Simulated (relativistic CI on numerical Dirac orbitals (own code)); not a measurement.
# Energy levels of Bh LXI

Computed by Dirac-Coulomb-Breit CI, KLI orbitals optimised for each configuration, QED by a radiative potential, unscaled Slater integrals (own radial code, finite nucleus).

Configuration list (outside the closed core [Ar] 3d10): 4s2 4p6 4d10 4f, 4s2 4p6 4d9 4f2, 4s2 4p5 4d10 4f2, 4s2 4p6 4d10 5s, 4s2 4p6 4d10 5p, 4s 4p6 4d10 4f2, 4s2 4p6 4d9 4f 5s, 4s2 4p6 4d10 5d, 4s2 4p6 4d9 4f 5p, 4s2 4p6 4d10 5f, 4s2 4p6 4d10 5g, 4s2 4p5 4d10 4f 5s, 4s2 4p6 4d10 6s, 4s2 4p6 4d9 4f 5f, 4s2 4p6 4d10 6p, 4s2 4p6 4d10 6d, 4s2 4p6 4d10 6f, 4s 4p6 4d10 5s2, 4s2 4p6 4d10 7s, 4s2 4p6 4d10 7p, 4s 4p6 4d10 4f 5p, 4s 4p6 4d10 5s 5d, 4s2 4p6 4d10 8s, 4p6 4d10 4f3, 4p6 4d9 4f4, 4p5 4d10 4f4, 4p6 4d9 4f3 5s. Double excitations out of closed p, d and f shells are left out; levels of such configurations are missing from the list, as are those of other unlisted configurations, and high levels can miss mixing partners. These lack a partner that the ground configuration has and come out too high: 4s2 4p6 4d9 4f 5p, 4s2 4p5 4d10 4f 5s, 4s2 4p6 4d9 4f 5f.

The lowest level is 4s2 4p6 4d10 4f 2F°_5/2, with 100 % of that term; Hund's rules for 4s2 4p6 4d10 4f give 2F° with J = 5/2, in agreement.

```tsv
No.	Configuration	Term	J	E (eV)	%	Next component (%)	Landé g	jj configuration (%)
1	4s2 4p6 4d10 4f	2F°	5/2	0.000	100		0.847	4f5/2 (100)
2	4s2 4p6 4d10 4f	2F°	7/2	36.392	100		1.133	4f7/2 (100)
3	4s2 4p6 4d9 4f2	4F	5/2	359.005	34	32 4G	0.890	4d5/2^5 4f5/2^2 (99)
4	4s2 4p6 4d9 4f2	4F	3/2	359.467	84	13 2D	0.469	4d5/2^5 4f5/2^2 (95)
5	4s2 4p6 4d9 4f2	4G	7/2	363.424	34	24 2F	0.971	4d5/2^5 4f5/2^2 (97)
6	4s2 4p6 4d9 4f2	2K	13/2	365.388	45	31 4K	0.972	4d5/2^5 4f5/2^2 (100)
7	4s2 4p6 4d9 4f2	4H	9/2	368.008	31	24 2G	0.971	4d5/2^5 4f5/2^2 (99)
8	4s2 4p6 4d9 4f2	2D	5/2	369.887	25	23 4F	1.009	4d5/2^5 4f5/2^2 (97)
9	4s2 4p6 4d9 4f2	4I	11/2	370.165	31	29 2I	0.965	4d5/2^5 4f5/2^2 (99)
10	4s2 4p6 4d9 4f2	4D	3/2	374.556	33	18 2P	1.104	4d5/2^5 4f5/2^2 (96)
11	4s2 4p6 4d9 4f2	4G	7/2	374.685	30	24 2F	1.007	4d5/2^5 4f5/2^2 (98)
12	4s2 4p6 4d9 4f2	4P	1/2	377.759	53	20 4D	1.782	4d5/2^5 4f5/2^2 (95)
13	4s2 4p6 4d9 4f2	2H	9/2	378.657	30	26 2G	0.998	4d5/2^5 4f5/2^2 (98)
14	4s2 4p6 4d9 4f2	2D	5/2	392.677	31	21 4D	1.188	4d5/2^5 4f5/2^2 (94)
15	4s2 4p6 4d9 4f2	4F	7/2	393.683	41	24 4D	1.170	4d5/2^5 4f5/2 4f7/2 (99)
16	4s2 4p6 4d9 4f2	4K	15/2	397.660	70	25 2K	1.080	4d5/2^5 4f5/2 4f7/2 (100)
17	4s2 4p6 4d9 4f2	4F	9/2	397.894	41	39 4G	1.194	4d5/2^5 4f5/2 4f7/2 (96)
18	4s2 4p6 4d9 4f2	4F	5/2	398.628	47	35 2F	0.964	4d5/2^5 4f5/2 4f7/2 (96)
19	4s2 4p6 4d9 4f2	4H	11/2	400.640	51	30 4G	1.145	4d5/2^5 4f5/2 4f7/2 (99)
20	4s2 4p6 4d9 4f2	2G	7/2	401.390	38	32 4D	1.095	4d5/2^5 4f5/2 4f7/2 (98)
21	4s2 4p6 4d9 4f2	4H	13/2	402.221	37	34 2I	1.118	4d5/2^5 4f5/2 4f7/2 (99)
22	4s2 4p6 4d9 4f2	2H	9/2	404.500	46	31 2G	0.997	4d5/2^5 4f5/2 4f7/2 (99)
23	4s2 4p6 4d9 4f2	2L	17/2	404.963	73	27 4K	1.081	4d5/2^5 4f5/2 4f7/2 (97)
24	4s2 4p6 4d9 4f2	4D	5/2	405.101	33	31 2F	1.143	4d5/2^5 4f5/2 4f7/2 (98)
25	4s2 4p6 4d9 4f2	4I	13/2	405.647	41	27 2K	1.055	4d5/2^5 4f5/2 4f7/2 (100)
26	4s2 4p6 4d9 4f2	2H	11/2	406.392	35	27 2I	1.055	4d5/2^5 4f5/2 4f7/2 (100)
27	4s2 4p6 4d9 4f2	2D	3/2	406.501	56	17 2P	0.929	4d5/2^5 4f5/2 4f7/2 (97)
28	4s2 4p6 4d9 4f2	4G	9/2	406.555	52	21 2H	1.107	4d5/2^5 4f5/2 4f7/2 (98)
29	4s2 4p6 4d9 4f2	2G	7/2	406.804	27	25 2F	1.091	4d5/2^5 4f5/2 4f7/2 (97)
30	4s2 4p6 4d9 4f2	4D	1/2	408.284	45	43 2P	0.598	4d5/2^5 4f5/2 4f7/2 (99)
31	4s2 4p6 4d9 4f2	4P	3/2	411.934	44	32 2D	1.224	4d5/2^5 4f5/2 4f7/2 (98)
32	4s2 4p6 4d9 4f2	4H	11/2	412.288	57	19 2H	1.102	4d5/2^5 4f5/2 4f7/2 (99)
33	4s2 4p6 4d9 4f2	4D	7/2	414.604	33	30 2G	1.115	4d5/2^5 4f5/2 4f7/2 (99)
34	4s2 4p6 4d9 4f2	2H	9/2	414.913	44	35 2G	1.035	4d5/2^5 4f5/2 4f7/2 (98)
35	4s2 4p6 4d9 4f2	2D	5/2	418.409	35	19 2F	1.163	4d5/2^5 4f5/2 4f7/2 (94)
36	4s2 4p6 4d9 4f2	2K	15/2	418.860	60	28 4I	1.078	4d5/2^5 4f5/2 4f7/2 (93)
37	4s2 4p6 4d9 4f2	4F	9/2	419.783	41	30 2G	1.134	4d5/2^5 4f5/2 4f7/2 (99)
38	4s2 4p6 4d9 4f2	2I	13/2	420.815	56	23 4H	1.074	4d5/2^5 4f5/2 4f7/2 (94)
39	4s2 4p6 4d9 4f2	2H	11/2	421.723	51	35 2I	1.039	4d5/2^5 4f5/2 4f7/2 (95)
40	4s2 4p6 4d9 4f2	4F	7/2	422.805	53	31 2F	1.194	4d5/2^5 4f5/2 4f7/2 (98)
41	4s2 4p6 4d9 4f2	2P	1/2	423.427	44	31 4P	1.483	4d5/2^5 4f5/2 4f7/2 (93)
42	4s2 4p6 4d9 4f2	2P	3/2	424.207	33	23 4D	1.236	4d5/2^5 4f5/2 4f7/2 (98)
43	4s2 4p6 4d9 4f2	4P	5/2	425.451	40	38 2F	1.206	4d5/2^5 4f5/2 4f7/2 (99)
44	4s2 4p6 4d9 4f2	4G	5/2	427.898	38	24 2F	0.866	4d5/2^5 4f5/2 4f7/2 (80)
45	4s2 4p6 4d9 4f2	4K	17/2	433.875	73	27 2L	1.135	4d5/2^5 4f7/2^2 (97)
```

Energies count from the lowest computed level; ° marks odd parity. Filled j subshells are mostly left out of the jj labels.

The mean weight of the leading LS term, summed over parents, in these 45 levels is 47 %, and that of the leading jj configuration (from the same eigenvectors) 97 %, so jj coupling describes them better and the LS labels are nominal.

At this charge energies of transitions that change n are usually good to better than 1 %, and those within a shell (Δn = 0) to a few per cent.

LS names give the leading component of a level, which can be under half, so a name can repeat, a term be missing and a line seem to break the LS rules.

Time and hardware: the run behind this needed 3.6 s of wall time on one thread of Arm Neoverse V1. The host was shared with other jobs, which can slow a run.
